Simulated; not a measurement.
Family: Ge29H36 with surface Ge-H replaced by Ge-CH3. Isolated molecules, 0 K electronic values unless said otherwise. Each species was relaxed from one start; no search for lower structures was made at this level. All members: neutral, multiplicity 1. Level: PBE-D3(BJ)/def2-SVP.  Orbital energies are measured against the vacuum level.

```json
[
 {"species": "Ge29H36 nanodot", "k (number of CH3 groups)": "0", "LUMO (eV)": "-2.03"},
 {"species": "Ge29H35(CH3)1 nanodot, groups spread as far apart as possible", "k (number of CH3 groups)": "1", "LUMO (eV)": "withheld"},
 {"species": "Ge29H32(CH3)4 nanodot, groups spread as far apart as possible", "k (number of CH3 groups)": "4", "LUMO (eV)": "-1.89"},
 {"species": "Ge29H30(CH3)6 nanodot, groups spread as far apart as possible", "k (number of CH3 groups)": "6", "LUMO (eV)": "-1.84"},
 {"species": "Ge29H27(CH3)9 nanodot, groups spread as far apart as possible", "k (number of CH3 groups)": "9", "LUMO (eV)": "-1.78"},
 {"species": "Ge29H24(CH3)12 nanodot, groups spread as far apart as possible", "k (number of CH3 groups)": "12", "LUMO (eV)": "-1.76"}
]
```

Problem. Fit LUMO = a + b·x to the 5 complete rows by least squares, with x = k, the number of CH3 groups. Give a, b and the rms residual, and predict the withheld value.

Solution. Means of the 5 rows: x̄ = 6.2, ȳ = -1.86 eV. Σ(x − x̄)² = 84.8 and Σ(x − x̄)(y − ȳ) = 1.92, so b = 0.023 and a = ȳ − b·x̄ = -2.003 eV. The rms residual is 0.025 eV. At x = 1 the line gives -1.98 eV. The run for Ge29H35(CH3)1 nanodot, groups spread as far apart as possible gave -2.00 eV, so the line is off by 0.02 eV, within twice the rms residual.

Codes: unnamed code.
